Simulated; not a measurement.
Start from `[CH3][Al]([GaH2])[BH]Cl` and change one atom or group to get `[CH3][Al]([Cl])[GaH2]`.

PBE0-D4/def2-TZVP geometries, multiplicity 1. Each molecule was computed in one conformer, which needn't be the lowest.

Scalar relativity is left out up to krypton.

```json
{"property": "HOMO energy (B3LYP/def2-TZVPP) / eV", "`[CH3][Al]([GaH2])[BH]Cl`": "-6.34"}
{"property": "HOMO energy (PBE/def2-TZVPP) / eV", "`[CH3][Al]([GaH2])[BH]Cl`": "-5.49"}
{"property": "size of the dipole moment (ωB97M-V/def2-TZVPP) / D", "`[CH3][Al]([GaH2])[BH]Cl`": "1.45"}
{"property": "LUMO energy (B3LYP/def2-TZVPP) / eV", "`[CH3][Al]([GaH2])[BH]Cl`": "-2.58"}
{"property": "LUMO energy (PBE0/def2-TZVPP) / eV", "`[CH3][Al]([GaH2])[BH]Cl`": "-2.40"}
{"property": "size of the dipole moment (PBE/def2-TZVPP) / D", "`[CH3][Al]([GaH2])[BH]Cl`": "1.42"}
```

Problem. Give the same properties after the change, and the shifts. (An estimate is asked.)

Solution. The calculation gave: 
| property | `[CH3][Al]([Cl])[GaH2]` | shift |
| --- | --- | --- |
| HOMO energy (B3LYP/def2-TZVPP) / eV | -6.83 | -0.49 |
| HOMO energy (PBE/def2-TZVPP) / eV | -5.97 | -0.48 |
| size of the dipole moment (ωB97M-V/def2-TZVPP) / D | 1.88 | 0.43 |
| LUMO energy (B3LYP/def2-TZVPP) / eV | -2.43 | 0.15 |
| LUMO energy (PBE0/def2-TZVPP) / eV | -2.20 | 0.20 |
| size of the dipole moment (PBE/def2-TZVPP) / D | 1.83 | 0.41 |

With PBE0 the HOMO falls by 0.50 eV and the LUMO rises by 0.20 eV, so the gap widens by about 0.70 eV. PBE moves the HOMO by -0.48 eV and ωB97M-V by -0.52 eV. The zero-point energy changes by -31.0 kJ/mol with -6 modes. Dipoles are sizes alone; their direction can turn.

B3LYP here is the variant with VWN-RPA as its local correlation; programs differ in this.

Wall times of runs on species here (9 to 11 atoms): PBE0-D4/def2-TZVPP single point (2 runs), 5 to 5.5 s each on 2 to 4 threads; B97M-V/def2-TZVPP single point (2 runs), 12 to 14 s each on 2 to 4 threads; PBE0-D4/def2-TZVP vibrational analysis (2 runs), 46 s to 3.8 min each on 2 to 4 threads, plus one NVIDIA H100 GPU for one of the runs; PBE0-D4/def2-TZVP relaxation (2 runs), 41 s to 4.6 min each on 2 to 4 threads, plus one NVIDIA H100 GPU for one of the runs. They ran on AMD EPYC 7R13 or Arm Neoverse V1. The hosts and some GPUs were shared, and the program was a development build.
